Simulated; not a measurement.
Isoelectronic series with 38 electrons, all held in the configuration [Kr] 5s2, which need not be the ground one along the series. All-electron calculation, scalar-relativistic Kohn-Sham, LDA (Slater exchange, Perdew-Wang correlation), spin-polarised, spherical densities, point nucleus. Program: a radial shooting solver on a logarithmic mesh with Libxc functionals. Total energies (hartree) and orbital eigenvalues (hartree):

ion,E (hartree),5s,4p,4s
Sr,-3175.81602,-0.13382,-0.84009,-1.50373
Tc5+,-4274.44594,-1.98112,-4.29263,-5.37896
Cd10+,-5554.59215,-5.07421,-9.58763,-11.15283
I15+,-7020.32453,-9.30350,-16.58761,-18.70823
Ce20+,-8676.9744,-14.65445,-25.26759,-28.04767
Eu25+,-10531.0179,-21.13794,-35.63030,-39.20819
Er30+,-12590.1892,-28.77838,-47.69115,-52.24797
Ta35+,-14863.6992,-37.61073,-61.47336,-67.24380
Pt40+,-17362.5561,-47.68021,-77.00608,-84.29235
Bi45+,-20100.0205,-59.04351,-94.32360,-103.5137
Ra50+,-23092.2566,-71.77119,-113.4650,-125.0572
Np55+,-26359.2869,-85.95143,-134.4740,-149.1102
Cf60+,-29926.4439,-101.6960,-157.3990,-175.9121
Lr65+,-33826.6759,-119.1495,-182.2929,-205.7752
Hs70+,-38104.4269,-138.5047,-209.2125,-239.1209
Og80+,-48076.8851,-184.1222,-269.3718,-318.9342

Time and hardware: 16 timed runs behind this took 0.24 to 5.3 s of wall time each (median 0.26 s), on one thread of Arm Neoverse N1. The hosts were shared with other jobs.
